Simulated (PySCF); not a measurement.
**Computed properties of In(Cl)2(OH)(SH2) (Cl2H3InOS), SMILES S.[OH][In]([Cl])[Cl] (of its parts, which are bonded in the computed structure), neutral, multiplicity 1**

In(Cl)2(OH)(SH2) (Cl₂H₃InOS), SMILES S.[OH][In]([Cl])[Cl] (of its parts, which are bonded in the computed structure), neutral, multiplicity 1. Geometry: B3LYP-D3(BJ)/def2-SVP. The structure was generated by enumeration; whether it is a known compound was not checked. The def2 effective core potentials stand for the cores of In; spin–orbit coupling is left out. Other conformers were not sampled. All values are computed for the isolated molecule unless a solvent is named; none is compared with measurement here.

**Structure.** All 18 harmonic modes at B3LYP-D3(BJ)/def2-SVP (PySCF) are real, so it is a minimum.

**Vibrations.** The strongest infrared lines (harmonic, unscaled, degenerate partners summed) lie at 803 cm⁻¹ (101 km/mol, H 92 %), 374 cm⁻¹ (68 km/mol, Cl 69 %, In 29 %), 132 cm⁻¹ (62 km/mol, O 68 %, Cl 15 %, In 8 %). The softest mode is at 50 cm⁻¹ and the zero-point energy is 20.4 kcal/mol.

**Electronic structure.** ωB97X/def2-TZVP (PySCF) places the frontier levels at -11.20 and -0.14 eV, a gap of 11.06 eV, and gives a dipole moment of 3.27 D and a mean polarisability of 83.1 bohr³. PBE/def2-TZVP (PySCF) at the same geometry gives -7.02 and -2.99 eV, so its gap is 7.03 eV narrower. An orbital gap is neither the optical nor the fundamental gap.

**Excitations.** TDDFT-B3LYP/def2-SVPD (PySCF) has S1 at 4.78 eV (259 nm, f = 0.007, weak); the most intense of the 10 singlets computed lies at 6.14 eV (f = 0.11). T1 (TDA) is at 4.42 eV. TDDFT-PBE/def2-SVPD (PySCF) puts S1 at 4.13 eV. No vertical singlet excitation falls in the visible range (under 3.1 eV).
